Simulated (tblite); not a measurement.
Species: C₃H₆BrOSi (charge -1).
Numbering: `[CH2:1]=[C:2]([CH3:3])[O:4][SiH-:5][Br:6]` (hydrogens: H7, H8 on C1; H9, H10, H11 on C3; H12 on Si5)
Bond orders are those of one Lewis drawing.

Computed with GFN2-xTB (tblite), gas phase: L-BFGS steps from a force-field or distance-geometry start until the largest atomic force falls under 0.01 eV/Å.

Step 33: E = -533.5398 eV
```
atom  x, y, z in Å  |  force x, y, z in eV/Å
C1     -0.9972   -1.1579   -0.2736   -0.148  -0.175   0.027
C2     -0.3675    0.0117   -0.2432    0.249  -0.307  -0.049
C3     -1.1021    1.3219   -0.1663    0.074   0.111   0.070
O4      0.9387    0.1160   -0.2539   -0.023   0.204   0.018
Si5     1.9690   -1.1775    0.2599    0.079   0.109   0.065
Br6     3.9278    0.0747   -0.0884    0.134   0.034  -0.031
H7     -2.0636   -1.2405   -0.2311   -0.243   0.069  -0.060
H8     -0.4357   -2.0687   -0.3508    0.045  -0.108   0.064
H9     -1.1252    1.8227   -1.1378    0.017  -0.065   0.073
H10    -2.1177    1.1698    0.1915   -0.039   0.027  -0.057
H11    -0.5599    1.9541    0.5339   -0.060   0.197   0.011
H12     1.9346   -0.8269    1.7339   -0.084  -0.095  -0.128
```

Step 34: E = -533.5494 eV
```
atom  x, y, z in Å  |  force x, y, z in eV/Å
C1     -0.9921   -1.1475   -0.2526   -0.130  -0.194   0.044
C2     -0.3609    0.0215   -0.2247    0.067  -0.185  -0.064
C3     -1.1146    1.3299   -0.1752    0.124  -0.008   0.073
O4      0.9433    0.1322   -0.2332   -0.038   0.219   0.048
Si5     1.9767   -1.1807    0.2199    0.097   0.084   0.078
Br6     3.9376    0.0786   -0.0669    0.158   0.056  -0.058
H7     -2.0579   -1.2339   -0.2197   -0.266   0.106  -0.053
H8     -0.4363   -2.0611   -0.3201    0.104  -0.141   0.062
H9     -1.1126    1.8096   -1.1601   -0.014  -0.043   0.186
H10    -2.1391    1.1701    0.1628    0.055   0.018  -0.137
H11    -0.6044    1.9765    0.5369   -0.030   0.184  -0.058
H12     1.9615   -0.8958    1.7069   -0.126  -0.096  -0.121
```

**Question.** Estimate the geometry and energy of step 35. (The exact step hangs on the optimiser's Hessian estimate; all steps are aligned on step 34, rigid shifts and turns removed.)

**Answer.** E = -533.5599 eV, largest force 0.260 eV/Å
```
atom  x, y, z in Å  |  force x, y, z in eV/Å
C1     -0.9881   -1.1414   -0.2310   -0.057  -0.141   0.053
C2     -0.3541    0.0284   -0.2084   -0.183  -0.019  -0.041
C3     -1.1245    1.3380   -0.1828    0.118  -0.155   0.076
O4      0.9473    0.1537   -0.2124   -0.022   0.093   0.092
Si5     1.9845   -1.1823    0.1818    0.090   0.125   0.085
Br6     3.9483    0.0836   -0.0505    0.154   0.062  -0.062
H7     -2.0566   -1.2282   -0.2097   -0.166   0.123  -0.047
H8     -0.4306   -2.0561   -0.2870    0.077  -0.119   0.060
H9     -1.1002    1.7978   -1.1783   -0.027  -0.010   0.258
H10    -2.1593    1.1722    0.1316    0.166   0.004  -0.185
H11    -0.6475    2.0019    0.5389    0.000   0.120  -0.134
H12     1.9820   -0.9683    1.6817   -0.149  -0.083  -0.153
```

The energy changes by -0.0106 eV. The first-order estimate −F·Δx gives -0.0149 eV and the mean of the old and new forces, exact on a quadratic surface, -0.0104 eV. The step makes an angle of 80° with the force vector and moves no atom by more than 0.079 Å.

What follows is the cost of the whole relaxation. The run took 0.87 s wall on one thread, Arm Neoverse N1 (aarch64) (shared host).
